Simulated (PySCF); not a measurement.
Calculation: PySCF with B3LYP-D3(BJ)/def2-TZVP // TPSS-D3(BJ)/def2-SVP. All species are isolated molecules in the gas phase. B3LYP has the VWN-RPA correlation part, as in Gaussian. 

Reference species: [Ni(Cl)4]- (excited doublet) (charge -1, multiplicity 2).

```
Quantity                                                        Value
------------------------------------------------------------  -------
coordination number                                                 4
mean distance from the central atom to its bonded neighbours  2.185 Å
spin population on the central atom (Mulliken)                   0.99
charge on the central atom (Mulliken)                          0.54 e
```

Changed species: [Os(Cl)4]- (M = Os, multiplicity 2; the reference has M = Ni, multiplicity 2).

Problem. Predict the effect on the coordination number, mean distance from the central atom to its bonded neighbours, spin population on the central atom (Mulliken) and charge on the central atom (Mulliken).

Solution. the coordination number hardly moves; the mean distance from the central atom to its bonded neighbours rises by 0.133 Å, to 2.318 Å; the spin population on the central atom (Mulliken) drops by 0.11, to 0.88; the charge on the central atom (Mulliken) rises by 0.18 e, to 0.72 e.
